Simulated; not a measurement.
Harmonic frequencies (cm⁻¹) at PBE0-D4/def2-TZVP from the program: 68, 107, 131, 166, 238, 240, 305, 419, 654, 698, 718, 756, 945, 1120, 1180, 1201, 1476, 1495, 1498, 2210, 3015, 3081, 3122, 3883.

Each molecule was computed in one conformer, which needn't be the lowest.

Question: Which molecule is it?
A. `C[O][GeH]([OH])[Cl]`
B. `[CH3][Ge]([OH])([OH])[F]`
C. `CC(=O)[O][Ge]([F])([F])[F]`
D. `[CH3][Ge]([OH])([OH])[Cl]`

Answer: A.

Wall-clock times of runs on species here: PBE0-D4/def2-TZVP vibrational analysis (4 runs), 91 s to 3.1 min each. They ran on 2 to 4 threads of various AMD EPYC and Intel Xeon processors (where recorded), plus one NVIDIA H100 GPU for one of the runs. Some shared hosts and GPUs; development build.
